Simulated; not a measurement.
Geometry optimisation, RKS B3LYP-D4/6-31G*.

Input:

```yaml
crystal:
  periodic: [false, false, false]
  atoms:
    - { symbol: B, position_ang: [-0.008612, -0.139033, -0.005012] }
    - { symbol: H, position_ang: [-0.077005, -0.41434, 1.157384] }
    - { symbol: C, position_ang: [1.405294, -0.140063, -0.694118] }
    - { symbol: H, position_ang: [1.60274, -1.181223, -1.003217] }
    - { symbol: H, position_ang: [1.460218, 0.464369, -1.607569] }
    - { symbol: H, position_ang: [2.23351, 0.134319, -0.030706] }
    - { symbol: C, position_ang: [-1.351479, -0.032133, -0.817636] }
    - { symbol: H, position_ang: [-1.650043, -1.064752, -1.068204] }
    - { symbol: H, position_ang: [-2.189168, 0.381608, -0.243967] }
    - { symbol: H, position_ang: [-1.266637, 0.505881, -1.769229] }
    - { symbol: "N", position_ang: [0.027396, 2.3628, 1.132597] }
    - { symbol: H, position_ang: [0.933114, 2.382137, 0.66959] }
    - { symbol: H, position_ang: [-0.686735, 2.487768, 0.418946] }
    - { symbol: H, position_ang: [-0.093894, 1.415261, 1.536941] }
basis:
  gaussian: { orbitals: "6-31G*" }
hamiltonian:
  xc: b3lyp
  dispersion: d4
relax:
  f_tol: 0.03
  max_steps: 50
```

Run as:

```bash
$ dft run input.yaml --threads 1 --pin off --max-ram 2048MiB --backend cpu --events-out ev --progress --plain --runs-dir out
```

Task: Where does it end, and by what steps?

Result: The forces met the threshold. After 6 steps the energy has fallen by 0.058 eV; H14 moved furthest, 0.33 Å.

| step | energy less start (eV) | largest force component (eV/Å) | accepted |
| --- | --- | --- | --- |
| 0 | 0.0000 | 0.869 | yes |
| 1 | -0.0401 | 0.572 | yes |
| 2 | 0.0593 | 1.735 | no |
| 3 | -0.0515 | 0.456 | yes |
| 4 | -0.0492 | 0.454 | no |
| 5 | -0.0576 | 0.057 | yes |
| 6 | -0.0584 | 0.022 | yes |

```xyz
14
Properties=species:S:1:pos:R:3
B -0.010 -0.195 0.001
H -0.079 -0.595 1.134
C 1.404 -0.136 -0.687
H 1.610 -1.161 -1.040
H 1.459 0.510 -1.571
H 2.230 0.110 -0.008
C -1.349 -0.025 -0.810
H -1.633 -1.039 -1.142
H -2.196 0.331 -0.211
H -1.267 0.586 -1.716
N 0.043 2.435 1.054
H 0.929 2.268 0.586
H -0.697 2.389 0.360
H -0.105 1.685 1.726
```

Whether the end is a true minimum wasn't checked by a vibrational analysis.

The run took 29 s on 1 thread of Arm Neoverse V1, with other jobs on the host, peak memory 0.16 GiB.
